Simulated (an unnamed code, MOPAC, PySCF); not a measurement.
Donor–acceptor adduct: BFH2 (SMILES BF) (first 4 atoms) with H2O (SMILES O); geometry from B3LYP-D3(BJ)/def2-TZVP.
(charge 0, multiplicity 1):
```xyz
7

B     -0.3208     0.5431     1.3224
F     -0.5859    -0.6921     0.7760
H      0.7139     1.0478     0.9814
H     -1.2811     1.2327     1.5314
O      0.1006     0.1106     2.9965
H      0.8454    -0.5068     2.9704
H     -0.6474    -0.3673     3.3822
```

```
level                                                     interaction energy (kJ/mol)  minus MP2/CBS(aug-cc-pVTZ, aug-cc-pVQZ) + ΔCCSD(T)/aug-cc-pVTZ   cost
--------------------------------------------------------  ---------------------------  --------------------------------------------------------------  -----
PM3                                                                            -168.8                                                           -95.4      -
PM7                                                                             -89.3                                                           -15.9      -
HF/3-21G (no counterpoise)                                                     -129.8                                                           -56.3      -
SVWN5/def2-TZVPPD                                                              -110.8                                                           -37.4   ×0.8
PBE/def2-TZVPPD                                                                 -71.0                                                             2.5     ×1
BP86/6-31G* (no counterpoise)                                                   -86.7                                                           -13.2      -
revPBE-D4/def2-TZVPPD                                                           -65.9                                                             7.6     ×1
r2SCAN-D4/def2-TZVPPD                                                           -81.3                                                            -7.8     ×2
B3LYP/3-21G (no counterpoise)                                                  -149.7                                                           -76.3      -
B3LYP/6-31G*                                                                    -66.3                                                             7.1      -
B3LYP/6-31G* (no counterpoise)                                                  -85.1                                                           -11.7      -
B3LYP/6-311+G** (no counterpoise)                                               -66.5                                                             6.9      -
B3LYP-D4/def2-TZVPPD                                                            -68.1                                                             5.4     ×1
M06-2X/def2-TZVPPD                                                              -79.5                                                            -6.1      -
MP2/6-31G*                                                                      -62.3                                                            11.1      -
MP2/aug-cc-pVQZ                                                                 -72.5                                                             0.9     ×4
SCS-MP2/aug-cc-pVQZ                                                             -65.9                                                             7.5      -
CCSD/aug-cc-pVDZ                                                                -55.5                                                            17.9      -
CCSD(T)/aug-cc-pVTZ                                                             -68.8                                                             4.6  ×300*
MP2/CBS(aug-cc-pVTZ, aug-cc-pVQZ) + ΔCCSD(T)/aug-cc-pVTZ                        -73.4                                                             0.0  ×300*
```

 The comparison column counts from a level with limits of its own.

The rows run from -168.8 (PM3) to -55.5 kJ/mol (CCSD/aug-cc-pVDZ). The 3 functionals in def2-TZVPPD without D3 or D4 span 39.9, from SVWN5 to PBE.

Counterpoise-corrected where a basis set is named; no monomer relaxation. Rows marked so take none.

Correlated levels freeze the cores. CBS: X⁻³ extrapolation of the correlation energy, Hartree–Fock from the larger set. Rows in 3-21G, 6-311+G**, 6-31G* carry no dispersion term and start afresh at each structure (6-31G* with six Cartesian d functions). MP2/6-31G* freezes PySCF's default core. The state that PM3, PM7 reach isn't checked; PM7 holds dispersion and hydrogen-bond terms.

Run with the unnamed code with Gaussian orbitals; MOPAC for PM3, PM7 (differences of heats of formation); PySCF for 3-21G rows, 6-311+G** rows, 6-31G* rows, M06-2X, the dispersion terms.

Costs are rough ratios of core time to PBE/def2-TZVPPD (about 3 s over the structures, on one shared machine); a dash marks a level with no comparable run of its own. A star marks coupled-cluster runs past 200 virtual orbitals, where the program's memory plan changes under this machine's limit, so their costs aren't comparable with smaller runs.
